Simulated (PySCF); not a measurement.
# Highest orbital energy against ionisation energy along the halogens

Calculated with PySCF 2.14, no spin-orbit coupling. Each cell gives −ε(HOMO) / ΔSCF in eV; NIST values include spin-orbit coupling, (s) semi-empirical, (t) theoretical.

```csv
species,UHF,LDA,PBE,PBE0,r2SCAN,NIST (lowest levels)
"F(2+) (aug-cc-pVTZ, non-relativistic)",63.855 / 62.241,51.584 / 63.154,51.559 / 62.831,54.808 / 62.911,52.797 / 63.154,62.708 (s)
"Cl(2+) (aug-cc-pV(T+d)Z, non-relativistic)",39.694 / 38.963,33.036 / 39.667,33.103 / 39.584,34.960 / 39.667,33.766 / 39.832,39.8 ± 0.11 (s)
"Br(2+) (aug-cc-pVTZ-PP with ECP10MDF, ECP)",35.192 / 34.637,29.366 / 35.186,29.348 / 35.017,31.020 / 35.152,29.993 / 35.395,34.871 ± 0.019
"I(2+) (aug-cc-pVTZ-PP with ECP28MDF, ECP)",30.307 / 29.856,25.533 / 30.485,25.464 / 30.281,26.888 / 30.399,25.991 / 30.571,29.57 ± 0.025
"At(2+) (aug-cc-pVTZ-PP with ECP60MDF, ECP)",28.644 / 28.233,24.169 / 28.852,24.067 / 28.626,25.418 / 28.743,24.569 / 28.881,26.58 ± 0.05 (s)
```

Question: How far is −ε(HOMO) from ΔSCF on average for each method, and why?

Answer: UHF 0.75 eV; LDA -6.73 eV; PBE -6.56 eV; PBE0 -4.76 eV; r2SCAN -6.14 eV. Hartree-Fock orbital energies lack relaxation and so exceed the ΔSCF value; semilocal functionals have convex E(N) from self-interaction, so their HOMO lies far too high; exact exchange moves hybrids part of the way back.
